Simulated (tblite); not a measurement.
Computed with GFN2-xTB (tblite): harmonic, unscaled wavenumbers at the GFN2-xTB geometry, gas phase. Errors from tens to a few hundred cm⁻¹ against measured bands are possible. Modes of hydrogen on silicon can be 10 to 20 % off. One conformer each. Thermal functions are those of the rigid rotor and harmonic oscillator, without mixing of conformers.

Problem. Order these by their ideal-gas entropy at 500 K and 1 bar, highest first (J/(mol K)).
A. `O=CC1=CC/1=C/F`
B. `O=C(Cl)C1=CSC=C1`
C. `CC(P1CC=C(C1)F)C`
D. `FC(F)(F)C1CC1`
E. `CC(=O)C1=C([SiH3])N(C)N=C1`
F. `O=S(=O)([O-])[C@@](F)(C)OC`
G. `C=CC(CN)CN`

Solution. E (551.1), C (531.5), F (504.0), G (471.4), B (437.5), A (419.4), D (410.6).

```
                    SMILES  atoms  mass (u)  symmetry number  modes under 300 cm⁻¹  ZPE (kJ/mol)  S translation (J/(mol K))  S rotation  S vibration      S     Cp
    CC(=O)c1cnn(C)c1[SiH3]     20    154.06                1                     8         387.6                      182.4       132.0        236.7  551.1  264.1
          CC(C)P1CC=C(F)C1     21    146.07                1                     8         450.9                      181.8       130.3        219.4  531.5  259.1
CO[C@@](C)(F)S(=O)(=O)[O-]     15    157.00                1                     8         261.2                      182.7       127.3        194.0  504.0  213.6
                C=CC(CN)CN     19    100.10                1                     6         441.8                      177.0       122.9        171.4  471.4  217.9
            O=C(Cl)c1ccsc1     11    145.96                1                     3         170.9                      181.8       129.2        126.5  437.5  163.8
            O=CC1=CC/1=C/F     10     98.02                1                     5         159.2                      176.8       122.6        120.0  419.4  144.1
             FC(F)(F)C1CC1     12    110.03                1                     3         221.2                      178.2       120.3        112.0  410.6  160.2
```

Entropies and Cp are for 500 K and 1 bar.

Run times: 5 of the runs behind this (GFN2-xTB harmonic vibrations; inputs of 10 to 21 atoms) took 0.29 to 0.95 s of wall time each (median 0.53 s), on one thread of various Arm Neoverse and Intel Xeon processors. The hosts were shared with other jobs.
